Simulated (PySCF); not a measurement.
**How the electrostatic solvation energy scales with the dielectric constant**

System: CuI, singlet, at a GFN2-xTB geometry (such geometries of metal compounds can be far from the true shape) (core potentials on I). Level: PBE0/def2-SVP in PySCF. Sums are taken with unrounded values, so a last digit can differ.

IEF-PCM at a fixed geometry gives E(solvent) - E(gas) = -19.24 kcal/mol in water (ε = 78.3553). Other solvents: acetonitrile (ε = 35.688), 2-propanol (ε = 19.264), n-hexane (ε = 1.8819).

Q: Estimate the other solvents by scaling with f(ε) = (ε - 1)/(2ε + 1) (Onsager, for a dipole).

A: f = 0.4905 for water; each estimate is -19.24 × f(ε)/0.4905.
| solvent | f(ε) | estimate (kcal/mol) | IEF-PCM run (kcal/mol) |
|---|---|---|---|
| acetonitrile | 0.4793 | -18.80 | -18.75 |
| 2-propanol | 0.4621 | -18.12 | -18.00 |
| n-hexane | 0.1851 | -7.26 | -6.74 |
The scaling leaves out higher multipoles, the cavity's shape and the solute's polarisation. Cavity and dispersion terms are in neither column.
